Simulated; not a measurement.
Consider the redistribution: `F/[C]([AlH2])=C\[SiH3]` + `F[CH2][GaH][SH]` → `[SiH3][CH2][GaH][SH]` + `F/C=[C](\F)[AlH2]`.

Program: an electronic-structure code. Geometries: PBE0-D4/def2-TZVP. ΔE: electronic, gas phase. CBS: MP2 limit from def2 TZ/QZ plus the TZ coupled-cluster correction, frozen cores. Double bonds are as drawn, so ΔE can hold a change between cis and trans. DFT in def2-TZVPP. B3LYP here is the variant with VWN-RPA as its local correlation; programs differ in this. For Ga outer-core shells are correlated without core-valence functions, which leaves a few kJ/mol of doubt a bond. Scalar relativity is left out up to krypton. One conformer a species, not always the lowest.

```csv
level,ΔE (kJ/mol)
r2SCAN-D4,-34.1
PBE0-D4,-35.9
B3LYP-D4,-27.5
ωB97X-V,-30.1
r2SCAN,-33.7
HF/def2-TZVPP,-28.4
CCSD/def2-TZVPP,-32.3
MP2/CBS(def2),-35.3
```

(1) What does CCSD(T)/CBS give? (Estimate.)

Largest T1 diagnostic among the species: 0.013.

## Answers

(1) The calculation gave: -32.8 kJ/mol. The listed levels differ from it by -1.3, -3.1, 5.3, 2.7, -0.9, 4.4, 0.5, -2.5 kJ/mol.

In def2-TZVPP, CCSD(T) changes the Hartree–Fock value by −4.3 kJ/mol (the triples alone add −0.5 kJ/mol) and MP2 changes it by −6.8 kJ/mol. From PBE to PBE0 (25 % exact exchange), in def2-TZVPP and without D4, ΔE moves by −3.3 kJ/mol.

CCSD(T)/CBS has its own doubt, a few kJ/mol and more with outer-core shells, so smaller differences from it don't rank the levels.

Wall-clock times of runs on species here (8 to 11 atoms): PBE0-D4/def2-TZVPP single point (4 runs), 0.95 to 3.6 s each; r2SCAN-D4/def2-TZVPP single point (4 runs), 1.3 to 5.5 s each; PBE0-D4/def2-TZVP relaxation (4 runs), 7.5 to 36 s each; CCSD(T)/def2-TZVPP single point (4 runs), 23 s to 2.8 min each. They ran on 4 threads of various AMD EPYC and Arm Neoverse processors (where recorded). Some hosts were shared with other jobs. The program was a development build.
